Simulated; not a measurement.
Task: Neutral copernicium, [Rn] 5f14 6d10 7s2. Method: non-relativistic Kohn-Sham, exchange-only LDA, spin-polarised, spherical densities, point nucleus; computed with a radial shooting solver on a logarithmic mesh with Libxc functionals. Every spin shell is full or empty, so the densities are truly spherical. Functionals are evaluated on that one density, not self-consistently. Rank these exchange functionals by their error against the exact value of the orbitals, and give that value: LDA, B88, PBEsol, revPBE, PW86, OPTX, SOGGA, B86b, EV93, APBE, revTPSS, SCAN, Tao-Mo, TASK.

Result: Exact: -595.045 hartree. From best to worst, with 100 (|E| - |E exact|)/|E exact| (equal figures are ties): B88 +0.03, B86b -0.05, SCAN -0.06, APBE +0.16, revPBE -0.29, PW86 -0.52, EV93 -0.61, Tao-Mo -0.84, revTPSS -0.89, PBEsol -1.59, SOGGA -1.59, TASK -1.61, OPTX +2.25, LDA -3.28.

Run time: the run behind this took 0.36 s on one thread (processor not recorded).
